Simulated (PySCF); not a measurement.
An unknown is described by computed data only.

Elements present: C and H. Monoisotopic mass: 108.0939 u.

* Triplet: lowest triplet excitation (Tamm–Dancoff): 4.32 eV [TDA PBE0/def2-SVPD]
* 1H NMR: chemical shifts (computed TMS as zero) by class: 6.05 (1 H), 6.02 (1 H), 5.78 (1 H), 2.90 (2 H), 2.76 (2 H), 2.06 (2 H), 1.06 (3 H) ppm [GIAO PBE0/pcSseg-1]
* 13C NMR: chemical shifts (computed TMS as zero) by class: 144.9 (1 C), 132.0 (1 C), 131.6 (1 C), 125.6 (1 C), 37.8 (1 C), 32.2 (1 C), 31.8 (1 C), 16.5 (1 C) ppm [GIAO PBE0/pcSseg-1]
* UV, strongest line: among the 6 lowest singlet transitions: S3 at 6.47 eV (192 nm, f = 0.023) [TDDFT PBE0/def2-SVPD]
* Rotational structure: rotational constants A, B, C: 4.230, 1.412, 1.151 GHz [GFN2-xTB]
* Polarisability: 91.3 au [PBE0/def2-SVPD]
* UV, first state: lowest singlet excitation: 5.92 eV (209 nm, f = 0.004) [TDDFT PBE0/def2-SVPD]
* Dipole: 0.26 D [PBE0/def2-SVPD]

The electronic properties come from PySCF, for the isolated species, density fitting. Levels stand in brackets. Geometry: GFN2-xTB, one conformer, isolated molecule. NMR classes are plain means over equivalent atoms (diastereotopic ones count apart unless rotation or inversion swaps them), as if these changed places fast.

Question: Which formula fits the mass and the elements?

Answer: C8H12 (calculated 108.0939). No other formula that holds each of these elements comes within 0.0003 u with a fitting electron parity and a possible valence count.

Question: Give a SMILES that accounts for the data.

Answer: Numbering: `[CH3:1][CH2:2][C:3]1=[CH:4][CH2:5][CH:6]=[CH:7][CH2:8]1`. Its formula, C8H12, gives 3 degrees of unsaturation: 1 ring and 2 π bonds in the structure found. 8 carbons fall into 8 classes; from least to most shielded: fully substituted alkene carbon [C3] (144.9 ppm), alkene CH carbon [C7] (132.0 ppm), alkene CH carbon [C6] (131.6 ppm), alkene CH carbon [C4] (125.6 ppm), allylic carbon [C2] (37.8 ppm), allylic carbon [C8] (32.2 ppm), allylic carbon [C5] (31.8 ppm), methyl carbon [C1] (16.5 ppm). Hydrogen classes from least to most shielded: 1 H on an alkene CH carbon, C7 (6.05 ppm), 1 H on an alkene CH carbon, C6 (6.02 ppm), 1 H on an alkene CH carbon, C4 (5.78 ppm), 2 H on an allylic carbon, C5 (2.90 ppm), 2 H on an allylic carbon, C8 (2.76 ppm, a mean of values up to 0.6 ppm apart in this geometry), 2 H on an allylic carbon, C2 (2.06 ppm), 3 H on a methyl carbon, C1 (1.06 ppm, a mean of values up to 0.5 ppm apart in this geometry). The optimised geometry has point group C1 and is an asymmetric top. Structure: 1-ethyl-1,4-cyclohexadiene (`CCC1=CCC=CC1`). Computed isomers that give other values at the same levels: `C1=C[C@H]2CC[C@@H]1CC2` (13C chemical shifts (computed TMS as zero) by class: 143.1 (2 C), 33.3 (2 C), 28.5 (4 C) ppm); `C=C/C=C\C/C=C/C` (13C chemical shifts (computed TMS as zero) by class: 140.2 (1 C), 139.5 (1 C), 136.7 (1 C), 136.5 (1 C), 134.8 (1 C), 124.4 (1 C), 37.9 (1 C), 22.1 (1 C) ppm); `C=C[C@H](C)CC#CC` (13C chemical shifts (computed TMS as zero) by class: 154.2 (1 C), 119.6 (1 C), 85.0 (1 C), 83.7 (1 C), 46.7 (1 C), 29.7 (1 C), 22.2 (1 C), 4.8 (1 C) ppm). The assignments are read from this structure; whether some other isomer fits the data as well wasn't checked.

The values belong to the conformer `[CH3:1][CH2:2][C:3]1=[CH:4][CH2:5][CH:6]=[CH:7][CH2:8]1`: C1–C2–C3–C4 111°.

Wall time of the runs with 20 atoms in the input: PBE0/pcSseg-1 NMR shielding (4 runs), 28 to 55 s each; TDDFT PBE0/def2-SVPD, 36 s. They ran on one thread of Arm Neoverse N1 or Intel Xeon 6975P-C (where recorded). The times give a sense of scale, and aren't a controlled comparison. Some hosts were shared with other jobs, which can slow a run.
